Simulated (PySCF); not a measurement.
Level of theory: PySCF with TPSSh-D3(BJ)/def2-TZVP // PBE-D3(BJ)/def2-SVP. All species are isolated molecules in the gas phase. One relaxed conformer stands for a flexible species; it need not be the lowest. 

Reference species: [W(Cl)4(CH3)2] (neutral, multiplicity 1).

The HOMO is -7.72 eV and the charge on the central atom (Mulliken) is 1.02 e. The coordination number comes out as 6 and the mean distance from the central atom to its bonded neighbours is 2.281 Å.

After one change: the HOMO goes up by 0.84 eV; the charge on the central atom (Mulliken) decreases by 0.15 e; the coordination number hardly moves; the mean distance from the central atom to its bonded neighbours falls by 0.084 Å.

Which change was made? The new species is one of these.
A) [W(Cl)3(CH3)3]
B) [W(Cl)6]
C) [W(CH3)6]
D) [W(Cl)(CH3)5]

D, [W(Cl)(CH3)5]
